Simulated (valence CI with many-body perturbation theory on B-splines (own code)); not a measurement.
**Bh⁸⁴⁺: one-electron terms**

Method: relativistic CI+MBPT: five valence electrons over a frozen Dirac-Fock core [Ar], radial functions for each j: 7 s, 7 p, 8 d, 6 f, 4 g, 1 h, with the one-electron correlation potential Σ1, the two-electron term Σ2, the three-electron term Σ3, Breit, model QED; selected CI, second order for the rest, scaled by the run's own slope (own B-spline code, finite nucleus).

No measured spectrum was set against this ion. As an estimate, large intervals hold to a few tenths of a per cent, small ones and those within an open d or f shell to about a per cent. Excitations out of the core, of the other parity, are not computed and may begin above about 415 eV (a cautious bound); beyond it only levels of the ground parity were kept, without lifetimes. Only levels of the ground parity were solved; by the run's estimate the other parity begins above the list, which can be wrong where configurations are misplaced.

These are the spectroscopic orbitals of the CI (the correlating ones are not listed), shaped by the core and the other valence electrons. h is the expectation value of the core's Dirac-Fock operator, without the valence repulsion; Σ1 is computed up to l = 3 at one energy for each symmetry, that of its lowest orbital but kept below the first core excitation, so for empty shells it is not the orbital's own correlation shift; Breit and QED include the response of the core.

| Orbital | h (hartree) | Σ1 (cm⁻¹) | Breit (cm⁻¹) | QED (cm⁻¹) | ⟨r⟩ (bohr) |
| --- | --- | --- | --- | --- | --- |
| 4s1/2 | -312.52 | -10437 | 75095 | 57904 | 0.2184 |
| 5s1/2 | -190.91 | -3888 | 35263 | 28211 | 0.3583 |
| 6s1/2 | -128.53 | -1929 | 18962 | 15654 | 0.5341 |
| 4p1/2 | -306.7 | -12469 | 118771 | 12621 | 0.2119 |
| 5p1/2 | -188.04 | -4589 | 57088 | 6209 | 0.3533 |
| 6p1/2 | -126.92 | -2290 | 30426 | 3464 | 0.5306 |
| 4p3/2 | -274.37 | -9742 | 50446 | 13009 | 0.2392 |
| 5p3/2 | -172.22 | -3893 | 25428 | 6649 | 0.3873 |
| 6p3/2 | -118.04 | -1999 | 17042 | 3797 | 0.5717 |
| 3d3/2 | -488.85 | -24662 | 127155 | -5341 | 0.1044 |
| 4d3/2 | -267.16 | -12563 | 49086 | -1032 | 0.2219 |
| 5d3/2 | -168.71 | -4995 | 24353 | -358 | 0.3735 |
| 3d5/2 | -472.97 | -17489 | 68546 | 1890 | 0.1098 |
| 4d5/2 | -260.81 | -10844 | 26982 | 1560 | 0.2285 |
| 5d5/2 | -165.5 | -4185 | 13425 | 913 | 0.3817 |
| 4f5/2 | -254.76 | -29570 | 10168 | -1906 | 0.1998 |
| 5f5/2 | -162.68 | -11369 | 4546 | -903 | 0.3551 |
| 4f7/2 | -252.26 | -19416 | 2837 | -458 | 0.2030 |
| 5f7/2 | -161.36 | -7570 | 1534 | -167 | 0.3588 |
| 5g7/2 | -159.74 |  | 963 | -327 | 0.3175 |
| 5g9/2 | -159.06 |  | 104 | 52.1 | 0.3197 |

Among the shells of the start configuration 3d5, Σ1 is largest in size for 3d3/2, where it is 0.023 % of h.

Lowest root of each symmetry, sizes in configuration state functions:

```json
{"J": "1/2", "Parity": "even", "Roots": "3", "Reference": "74", "Variational": "17028", "Second order": "2511", "Change by selected CI (cm⁻¹)": "-27959", "Change by second order (cm⁻¹)": "-2"}
{"J": "3/2", "Parity": "even", "Roots": "5", "Reference": "127", "Variational": "25284", "Second order": "54987", "Change by selected CI (cm⁻¹)": "-25337", "Change by second order (cm⁻¹)": "-24"}
{"J": "5/2", "Parity": "even", "Roots": "7", "Reference": "152", "Variational": "25377", "Second order": "64681", "Change by selected CI (cm⁻¹)": "-26115", "Change by second order (cm⁻¹)": "-63"}
{"J": "7/2", "Parity": "even", "Roots": "5", "Reference": "137", "Variational": "24028", "Second order": "23580", "Change by selected CI (cm⁻¹)": "-24107", "Change by second order (cm⁻¹)": "-142"}
{"J": "9/2", "Parity": "even", "Roots": "4", "Reference": "107", "Variational": "24194", "Second order": "19829", "Change by selected CI (cm⁻¹)": "-24867", "Change by second order (cm⁻¹)": "-130"}
{"J": "11/2", "Parity": "even", "Roots": "2", "Reference": "67", "Variational": "24470", "Second order": "11784", "Change by selected CI (cm⁻¹)": "-23439", "Change by second order (cm⁻¹)": "-22"}
{"J": "13/2", "Parity": "even", "Roots": "1", "Reference": "35", "Variational": "19794", "Second order": "6404", "Change by selected CI (cm⁻¹)": "-21468", "Change by second order (cm⁻¹)": "-8"}
```

Timing: the run behind this needed 36 s (wall time) on one thread of Intel Xeon at 2.3 GHz. The host was shared with other jobs, which can slow a run.
